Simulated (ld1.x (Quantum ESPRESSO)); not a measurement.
Scattering properties, PAW potential for thorium

```
Element                 : Th (Z = 90)
Generator               : ld1.x (Quantum ESPRESSO) 7.5
Type                    : PAW
Functional              : PBE
Relativity              : scalar-relativistic
Frozen core             : [Xe] 4f14 5d10
Valence charge          : 12
Reference configuration : 5f0 6s2 6p6 6d1 7s0 7p0 (charge +3)
Partial waves           : 6s (bound): rcut 2.50, rcutus 2.95 bohr; 7s (bound, empty): rcut 2.50, rcutus 2.95 bohr; 6p (bound): rcut 2.35, rcutus 2.95 bohr; 7p (bound, empty): rcut 2.35, rcutus 2.95 bohr; 6d (bound): rcut 2.85, rcutus 3.05 bohr; 6d channel at 1.65 Ry: rcut 2.85, rcutus 3.05 bohr; 5f (bound, empty): rcut 1.55, rcutus 1.85 bohr; 5f channel at -1.25 Ry: rcut 1.55, rcutus 1.85 bohr
Local potential         : all-electron potential smoothed inside 1.65 bohr (lloc = -1)
Core correction         : Bessel-smoothed model core inside 1.60 bohr
Augmentation charge     : PSQ, inside the norm-conserving radii
```

The phase is arctan(r·u′/u) with u = r·R(r), unwrapped; energies in Ry, scanned from -7 to 5 Ry. A pole is an energy at which the radial function vanishes at the test radius. The pseudo phase is shifted by a multiple of π to meet the all-electron one at the reference energy, and phase errors are pseudo minus all-electron; the curves can meet again beyond the range given. Levels narrower than the energy grid can be missing from the lists of poles. n/a: not evaluated, since a narrow level or a reset projector energy made the automatic matching unsafe.

Problem. For each channel, where are the poles, and over which energies does the pseudopotential scatter like the atom?

Solution.

| channel | radius (bohr) | reference energy (Ry) | poles, all-electron | poles, pseudo | unbroken range about the reference energy with phases within 0.05 rad | phase error 1 Ry above the reference energy (rad) |
| --- | --- | --- | --- | --- | --- | --- |
| s | 3.30 | -1.61 | -4.98, 0.20 | -4.98, 0.28 | n/a | n/a |
| p | 3.30 | -1.19 | -3.19, 1.69 | -3.94, -3.20, 0.06 | -3.4 to -0.9 | -0.294 |
| d | 3.30 | -1.68 | -1.08, 3.98 | -1.09, 3.28 | below 3.3 | -0.004 |
| f | 3.30 | -1.90 | -1.83, 1.65 | -1.83, 1.65 | below 3.8 | -0.000 |

Note: ghost state, extra bound levels that the all-electron valence spectrum of the same l lacks: s at -90.0 eV (p not tested). A true bound ghost makes a file unfit for plane-wave use. Its overlap operator is not positive definite in a basis up to 400 Ry (lowest eigenvalue p -0.10), so the file is unfit for use: the generalised eigenproblem breaks down once the basis is large enough, and its test numbers describe a broken file.

Phases in the f channel:

```
E (Ry)  all-electron  pseudo
 -7.00         1.446   1.446
 -6.48         1.440   1.440
 -5.96         1.433   1.433
 -5.44         1.425   1.425
 -4.92         1.415   1.415
 -4.40         1.403   1.403
 -3.88         1.387   1.387
 -3.36         1.366   1.366
 -2.84         1.331   1.331
 -2.32         1.246   1.246
 -1.80        -1.622  -1.622
 -1.28        -1.869  -1.869
 -0.76        -2.076  -2.077
 -0.24        -2.855  -2.856
  0.28        -4.214  -4.215
  0.80        -4.543  -4.544
  1.32        -4.664  -4.664
  1.84        -4.736  -4.737
  2.36        -4.799  -4.800
  2.88        -4.874  -4.877
  3.40        -5.011  -5.021
  3.92        -5.511  -5.584
  4.44        -7.182  -7.248
  4.96        -7.599  -7.617
```

Run time: the run behind this took 3.3 s (wall time) on one thread (processor not recorded).
